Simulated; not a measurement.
One change: `N[SiH](F)OCF` becomes `N[SiH](O)F`.

PBE0-D4/def2-TZVP geometries, multiplicity 1. Each molecule was computed in one conformer, which needn't be the lowest.

| property | `N[SiH](F)OCF` |
| --- | --- |
| LUMO energy (PBE0/def2-TZVPP) / eV | 0.84 |
| HOMO–LUMO gap (PBE0/def2-TZVPP) / eV | 9.04 |
| HOMO energy (B3LYP/def2-TZVPP) / eV | -7.93 |
| LUMO energy (PBE/def2-TZVPP) / eV | 0.00 |
| HOMO energy (PBE0/def2-TZVPP) / eV | -8.20 |
| size of the dipole moment (ωB97M-V/def2-TZVPP) / D | 2.46 |

(1) What does the change do to each property? (Best estimate.)

## Answers

(1) The program gave:
```
                                          property  `N[SiH](O)F`  shift
                LUMO energy (PBE0/def2-TZVPP) / eV          0.78  -0.06
              HOMO–LUMO gap (PBE0/def2-TZVPP) / eV          8.73  -0.31
               HOMO energy (B3LYP/def2-TZVPP) / eV         -7.70   0.23
                 LUMO energy (PBE/def2-TZVPP) / eV         -0.08  -0.08
                HOMO energy (PBE0/def2-TZVPP) / eV         -7.95   0.25
size of the dipole moment (ωB97M-V/def2-TZVPP) / D          2.55   0.09
```

With PBE0 the HOMO rises by 0.25 eV and the LUMO falls by 0.06 eV, so the gap narrows by about 0.31 eV. PBE moves the HOMO by 0.23 eV and ωB97M-V by 0.28 eV. Dipoles are sizes alone; their direction can turn.

B3LYP here is the variant with VWN-RPA as its local correlation; programs differ in this.

Positive LUMOs are unbound, so they and the gaps depend on the basis.

Wall times of runs on species here (8 to 11 atoms): PBE0-D4/def2-TZVPP single point (2 runs), 2.2 to 3.3 s each on 2 to 4 threads; B97M-V/def2-TZVPP single point, 8.1 s on 2 threads; PBE0-D4/def2-TZVP relaxation (2 runs), 38 to 51 s each on 2 to 4 threads; PBE0-D4/def2-TZVP vibrational analysis, 80 s on 2 threads. They ran on AMD EPYC 7R13 or Arm Neoverse V2. The hosts were shared, so the times are rough. The program was a development build.
